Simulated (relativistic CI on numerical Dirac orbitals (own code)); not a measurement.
Computed by Dirac-Coulomb-Breit CI, orbitals from a KLI potential per configuration, QED by a radiative potential, unscaled Slater integrals (own radial code, finite nucleus).

Configuration list (outside the closed core [Kr]): 4d¹⁰4f¹⁴5s, 4d¹⁰4f¹⁴5p, 4d¹⁰4f¹⁴5d, 4d¹⁰4f¹³5s², 4d¹⁰4f¹⁴5f, 4d¹⁰4f¹⁴5g, 4d¹⁰4f¹³5s5p, 4d¹⁰4f¹⁴6s, 4d¹⁰4f¹³5s5d, 4d⁹4f¹⁴5s², 4d¹⁰4f¹⁴6p, 4d¹⁰4f¹³5s5f, 4d¹⁰4f¹⁴6d, 4d⁹4f¹⁴5s5p, 4d¹⁰4f¹³5s6s, 4d¹⁰4f¹⁴6f, 4d¹⁰4f¹³5s5g. Double excitations out of closed p, d and f shells are left out; levels of such configurations are missing from the list, as are those of other unlisted configurations, and high levels can miss mixing partners.

At this charge energies of transitions that change n are usually good to better than 1 %, and those within a shell (Δn = 0) to a few per cent.

Outline of the computed level scheme of Sg XLVI. Lowest level of each configuration: 4d¹⁰4f¹⁴5s ²S1/2 at 0.000 eV; 4d¹⁰4f¹⁴5p ²P°1/2 at 99.508 eV; 4d¹⁰4f¹³5s² ²F°7/2 at 329.376 eV; 4d¹⁰4f¹³5s5p ⁴D7/2 at 417.615 eV; 4d¹⁰4f¹⁴5d ²D3/2 at 443.004 eV; 4d¹⁰4f¹⁴5f ²F°5/2 at 661.317 eV; 4d¹⁰4f¹³5s5d ⁴P°5/2 at 765.853 eV; 4d¹⁰4f¹⁴6s ²S1/2 at 782.632 eV.

Some strong electric-dipole decays among the lowest 45 levels: 4d¹⁰4f¹⁴6s ²S1/2 → 4d¹⁰4f¹⁴5p ²P°3/2 (6.3e+12 s⁻¹); 4d¹⁰4f¹³5s5d ²H°11/2 → 4d¹⁰4f¹³5s5p ²G9/2 (3.2e+12 s⁻¹); 4d¹⁰4f¹⁴5d ²D3/2 → 4d¹⁰4f¹⁴5p ²P°1/2 (3.2e+12 s⁻¹); 4d¹⁰4f¹³5s5p ²F5/2 → 4d¹⁰4f¹³5s² ²F°5/2 (3.0e+12 s⁻¹); 4d¹⁰4f¹³5s5p ²F7/2 → 4d¹⁰4f¹³5s² ²F°7/2 (3.0e+12 s⁻¹); 4d¹⁰4f¹³5s5p ²G9/2 → 4d¹⁰4f¹³5s² ²F°7/2 (2.8e+12 s⁻¹); 4d¹⁰4f¹³5s5d ²P°3/2 → 4d¹⁰4f¹³5s5p ²D5/2 (2.8e+12 s⁻¹); 4d¹⁰4f¹³5s5p ²G7/2 → 4d¹⁰4f¹³5s² ²F°5/2 (2.8e+12 s⁻¹).

LS names give the leading component of a level, which can be under half, so a name can repeat, a term be missing and a line seem to break the LS rules.

Cost: the calculation behind this took 2 s on one thread of Arm Neoverse N1. The host was shared, so the time is rough.
